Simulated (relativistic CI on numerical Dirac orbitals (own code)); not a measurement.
# Md²⁺: 6p photoemission

Computed with this model: Dirac-Coulomb-Breit CI, orbitals from a KLI potential per configuration, model QED (radiative potential, 1s self-energy scaled to tabulated hydrogen-like ionisation energies), multiplet model of photoemission in the sudden approximation, unscaled Slater integrals; configurations [Rn] 5f13 → [Xe] 4f14 5d10 5f13 6s2 6p5; 80 K; Lorentzian 1.12 eV and Gaussian 0.5 eV FWHM. Energies are those of the free ion, without screening or charge transfer. The energies are binding energies and can lie tens of eV above those of solids. S is read from ⟨S²⟩ = S(S + 1).

free ion: ground-state S = 0.50, centroid 46.98 eV. Peaks (eV, height): 41.0 (100), 42.6 (30), 58.4 (53).

Strongest unbroadened transitions for free ion:

```
Energy (eV)  Relative strength
      40.82               61.6
      40.88               76.7
      40.97              100.0
      42.56                2.0
      42.82               45.3
      44.08                5.5
      58.11               63.6
      58.66               81.4
      59.36                0.0
      61.03                0.1
```
